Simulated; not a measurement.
Species: Bk I. Configuration: [Rn] 5f9 7s2 (the NIST ground configuration). Method: scalar-relativistic Kohn-Sham, r2SCAN, spin-unpolarised, spherical densities, finite nucleus; meta-GGA in the generalised Kohn-Sham scheme; Fermi nuclear charge, rms radius 5.82 fm (estimated from 0.836 A^(1/3) + 0.57 fm); computed with a radial shooting solver on a logarithmic mesh with Libxc functionals. Some entries of the table are withheld. Estimate them.

| orbital | occ. | eigenvalue (Ry) | r(max) (bohr) |
|---|---|---|---|
| 1s | 2 | -9716.667 | 0.007358 |
| 2s | 2 | -1857.438 | 0.04442 |
| 2p | 6 | -1513.209 | 0.03857 |
| 3s | 2 | -478.0333 | 0.1261 |
| 3p | 6 | -383.3628 | 0.1302 |
| 3d | 10 | -307.5052 | 0.1069 |
| 4s | 2 | -126.1281 | 0.2802 |
| 4p | 6 | -95.17557 | (1) |
| 4d | 10 | -66.14847 | 0.3045 |
| 4f | 14 | -36.28616 | 0.2624 |
| 5s | 2 | (2) | (3) |
| 5p | 6 | -18.89325 | 0.6412 |
| 5d | 10 | (4) | (5) |
| 6s | 2 | -4.08993 | 1.216 |
| 6p | 6 | -1.81137 | 1.471 |
| 7s | 2 | -0.29527 | 3.419 |
| 5f | 9 | (6) | 0.8953 |

Answer. 
(1) 4p r(max) (bohr): 0.3018
(2) 5s eigenvalue (Ry): -28.65860
(3) 5s r(max) (bohr): 0.5756
(4) 5d eigenvalue (Ry): -9.10646
(5) 5d r(max) (bohr): 0.7169
(6) 5f eigenvalue (Ry): -0.26317

Time and hardware: the run behind this needed 0.16 s of wall time on one thread (processor not recorded).
